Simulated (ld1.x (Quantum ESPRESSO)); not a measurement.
gallium: PAW pseudisation with BLYP, fully relativistic reference atom.

gallium, PAW, made with ld1.x (Quantum ESPRESSO) 7.5 (BLYP, fully relativistic). Core [Ar], reference 3d10 4s1.5 4p0 (charge +1.5). Waves: 4s (bound): rcut 1.85, rcutus 2.05 bohr; 4s channel at -0.95 Ry: rcut 1.85, rcutus 2.05 bohr; 4p (bound, empty): rcut 1.75, rcutus 1.95 bohr; 4p channel at 0.3 Ry: rcut 1.75, rcutus 1.95 bohr; 3d (bound): rcut 1.20, rcutus 1.30 bohr; 3d channel at -2.05 Ry: rcut 1.20, rcutus 1.30 bohr. Local part: all-electron potential smoothed inside 1.70 bohr (lloc = -1). Core correction: Bessel-smoothed model core, default radius (core density twice the valence density). Augmentation charge: BESSEL, radius 1.15 bohr.

Open shells are filled in proportion to 2j + 1 (rel_dist='average').

Task: Does the generator finish with these settings?

Result: Yes, a potential is produced and its reference levels are reproduced.

Task: Tests: 3d10 4s2 4p1; 3d10 4s2 4p0; 3d10 4s1 4p0; 3d10 4s0 4p0; 3d10 4s1 4p2; 3d9 4s0 4p0; 3d9 4s2 4p2. Which has the largest error in its energy relative to the reference configuration, and how large is it?

Result: 3d9 4s0 4p0, with -395 meV (all-electron minus pseudo) on +107.25 eV.

The ghost test of this file was not conclusive.

Time and hardware: the calculation behind this took 2.6 s of wall time on one thread (processor not recorded).
